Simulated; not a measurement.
Reactions of C₂H₉BSi, SMILES `CB[SiH2]C`.

Isolated molecules relaxed with PBE0-D4/def2-TZVP; ΔE leaves out vibrations. CBS: MP2 limit from def2 TZ/QZ plus the TZ coupled-cluster correction, frozen cores. This one scheme is used for every species. For Ge outer-core shells are correlated without core-valence functions, which leaves a few kJ/mol of doubt a bond. Scalar relativity is left out up to krypton. One conformer a species, not always the lowest.

(1) Order these by ΔE at CCSD(T)/CBS, lowest first. (Estimate.)
A. `CB[SiH2]C` + H–F → `CBF` + `C[SiH3]`
B. `CB[SiH2]C` + `SS[SiH2]Cl` → `C[SiH2]S[SiH2]Cl` + `CBS`
C. `CB[SiH2]C` + H₂O → `C[SiH2]BO` + CH₄
D. `CB[SiH2]C` + `[SH][GeH3]` → `CB[S][GeH3]` + `C[SiH3]`
E. `CB[SiH2]C` + `BNC` → `BN(C)[SiH2]C` + `BC`
F. `CB[SiH2]C` + `S[B]1[O][AlH]1` → `CB[SiH2]S` + `C[B]1[O][AlH]1`
G. `CB[SiH2]C` + `C[SiH]1B[SiH2]1` → `C[SiH2][SiH]1B[SiH2]1` + `CBC`

Largest T1 diagnostic: 0.016, for `S[B]1[O][AlH]1`.

Results:

(1) B (-2.38 eV), A (-1.78 eV), C (-1.43 eV), D (-1.26 eV), E (-0.65 eV), G (-0.50 eV), F (-0.04 eV).

Wall-clock times of runs on species here: PBE0-D4/def2-TZVP vibrational analysis (17 runs), 0.8 s to 3.6 min each. They ran on 2 to 4 threads of various AMD EPYC, Arm Neoverse and Intel Xeon processors (where recorded). Some shared hosts; development build.
